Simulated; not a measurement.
Question: These are the eigenvalues of the occupied orbitals of an atom or ion with whole-number occupations (eV). All-electron calculation, scalar-relativistic Kohn-Sham, LB94 model potential, spin-polarised, spherical densities, finite nucleus; Fermi nuclear charge, rms radius of each element as measured or else 0.836 A^(1/3) + 0.57 fm. Program: a radial shooting solver on a logarithmic mesh with Libxc functionals.

1s down: -132491.3
1s up: -132491.3
2s down: -25341.13
2s up: -25341.09
2p down: -20659.65
2p up: -20659.62
3s up: -6540.683
3s down: -6540.480
3p up: -5257.544
3p down: -5257.279
3d up: -4230.111
3d down: -4229.941
4s up: -1745.587
4s down: -1744.973
4p up: -1328.671
4p down: -1328.256
4d up: -938.3357
4d down: -937.9826
4f up: -535.9219
4f down: -535.4553
5s up: -424.2385
5s down: -424.1780
5p up: -290.8600
5p down: -290.3116
5d up: -159.6878
5d down: -158.4987
6s up: -91.5914
6s down: -88.8859
6p up: -59.1958
6p down: -56.8396
5f up: -40.8053
5f down: -38.7080

Which element is it, and in what charge state? The configuration may be excited. Open shells, if any, are filled with parallel spins first.

Answer: Z = 97, berkelium, charge +3: Bk3+ in [Rn] 5f8. The list shows which subshells hold electrons but not how many an open one holds; the 1s level, -4869 hartree, gives Z - s = 98.7 by -(Z - s)^2/2, which with screening and relativity narrows Z to a few neighbours, and the depths of the outer levels then fix element, charge and occupations together.

Timing: the calculation behind this took 0.44 s on one thread (processor not recorded).
